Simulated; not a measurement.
Question: The mean radii <r> (bohr) of the occupied orbitals of an atom or ion are listed with their occupations. All-electron calculation, Dirac Kohn-Sham, exchange-only PBE, spin-unpolarised, spherical densities, finite nucleus; Fermi nuclear charge, rms radius of each element as measured or else 0.836 A^(1/3) + 0.57 fm. Program: a radial shooting solver on a logarithmic mesh with Libxc functionals.

orbital  occ.      <r>
1s1/2       2  0.01125
2s1/2       2  0.04626
2p1/2       2  0.03662
2p3/2       4  0.04864
3s1/2       2   0.1214
3p1/2       2   0.1130
3p3/2       4   0.1344
3d3/2       4   0.1151
3d5/2       6   0.1211
4s1/2       2   0.2611
4p1/2       2   0.2574
4p3/2       4   0.2975
4d3/2       4   0.2900
4d5/2       6   0.3012
4f5/2       6   0.2820
4f7/2       8   0.2872
5s1/2       2   0.5224
5p1/2       2   0.5343
5p3/2       4   0.6121
5d3/2       4   0.6528
5d5/2       6   0.6762
6s1/2       2    1.029
6p1/2       2    1.087
5f5/2       6   0.7855
6p3/2       4    1.233

Name the element and its charge. Open shells, if any, fill j = l - 1/2 first.

Answer: Z = 104, rutherfordium, charge +12: Rf12+ in [Rn] 5f6. The 1s radius gives Z: for a bare nucleus <r> = (2 gamma + 1)/(2Z) with gamma = sqrt(1 - (Z/c)^2), 0.01107 bohr for Z = 104, and screening makes it slightly larger (0.01125 here). The occupations add up to 92, and the charge is Z minus that.

Run time: the run behind this took 0.17 s on one thread (processor not recorded).
